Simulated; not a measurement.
Coupled-cluster diagnostics for (KMe)2 ring (C2H6K2).

Geometry of the singlet (B3LYP-D4/def2-SVP):

| atom | x (Å) | y (Å) | z (Å) |
| --- | --- | --- | --- |
| K1 | -0.262 | 1.645 | 0.427 |
| C2 | 2.216 | 0.394 | 0.004 |
| K3 | 0.262 | -1.647 | -0.418 |
| C4 | -2.217 | -0.394 | -0.003 |
| H5 | 2.490 | 0.823 | 1.000 |
| H6 | 2.416 | 1.231 | -0.710 |
| H7 | 3.064 | -0.300 | -0.197 |
| H8 | -2.418 | -1.244 | 0.695 |
| H9 | -2.489 | -0.804 | -1.008 |
| H10 | -3.064 | 0.296 | 0.211 |

Correlated methods freeze 12 core orbitals; core or outer-core shells of K are correlated, in sets that lack core-valence functions.

Task: Estimate the CCSD(T) correlation energy, the shares of MP2 and (T), T1 and the reference's ⟨S²⟩ for: charge 0, singlet, own geometry in def2-TZVPP; and the rough time on 2 threads of Arm Neoverse V1 on a shared host.

Result: 
| state | basis | correlation (eV) | MP2 share (%) | (T) share (%) | T1 | ⟨S²⟩ (pure) | wall time |
| --- | --- | --- | --- | --- | --- | --- | --- |
| charge 0, singlet, own geometry | def2-TZVPP | -22.018 | 90.8 | 2.7 | 0.009 | 0.00 (0.00) | 2.6 min |
Customary marks for T1 are 0.02 (closed shells), 0.045 (open shells) and about 0.05 (3d metals). T1 stays under 0.02 throughout.
